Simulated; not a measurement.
FH4NOSn (`[NH2][SnH]([OH])[F]`). Total charge 0; spin multiplicity 1. Sn: def2 effective core potential.

| atom | x (Å) | y (Å) | z (Å) |
| --- | --- | --- | --- |
| N1 | -0.948 | -1.237 | 0.212 |
| Sn2 | 0.456 | 0.173 | 0.304 |
| O3 | -0.472 | 1.836 | -0.095 |
| F4 | 1.724 | 0.049 | -1.147 |
| H5 | -0.619 | -2.187 | 0.321 |
| H6 | -1.527 | -1.183 | -0.616 |
| H7 | 1.365 | 0.166 | 1.734 |
| H8 | 0.021 | 2.383 | -0.713 |

Question: What are the harmonic wavenumbers in cm⁻¹ at PBE0-D4/def2-TZVP (finite differences of forces, unscaled)? (An estimate is asked.)

Answer: The calculation gave: 118, 149, 165, 188, 224, 495, 542, 561, 606, 650, 665, 849, 872, 1563, 1993, 3558, 3658, 3887.

Question: Is this a minimum?

Answer: Yes, all 18 modes are real.

Question: Give the ideal-gas thermochemistry at 298.15 K and 1 bar (rigid rotor, harmonic oscillator; point group C1, symmetry number 1).

Answer: Zero-point energy 124.1 kJ/mol; H(298) − E = 145.1 kJ/mol; entropy 348.2 J/(mol·K), of which translation 173.0, rotation 109.3, vibration 65.9; G(298) − E = 41.2 kJ/mol.

Question: And at 400, 500, 600, 800 and 1000 K?

Answer: 
```json
{"T (K)": "400", "H − E (kJ/mol)": "156.4", "S (J/mol/K)": "380.8", "G − E (kJ/mol)": "4.1"}
{"T (K)": "500", "H − E (kJ/mol)": "168.6", "S (J/mol/K)": "408.1", "G − E (kJ/mol)": "-35.4"}
{"T (K)": "600", "H − E (kJ/mol)": "181.6", "S (J/mol/K)": "431.8", "G − E (kJ/mol)": "-77.4"}
{"T (K)": "800", "H − E (kJ/mol)": "209.3", "S (J/mol/K)": "471.5", "G − E (kJ/mol)": "-167.9"}
{"T (K)": "1000", "H − E (kJ/mol)": "238.6", "S (J/mol/K)": "504.1", "G − E (kJ/mol)": "-265.6"}
```

Question: Rotational constants (cm⁻¹)?

Answer: 0.1592, 0.1399, 0.09609.

Wall times of runs on this molecule (8 atoms): PBE0-D4/def2-TZVP relaxation, 39 s; PBE0-D4/def2-TZVP vibrational analysis, 2 min. They ran on 2 threads of Arm Neoverse V2. The hosts were shared, and the program was a development build.
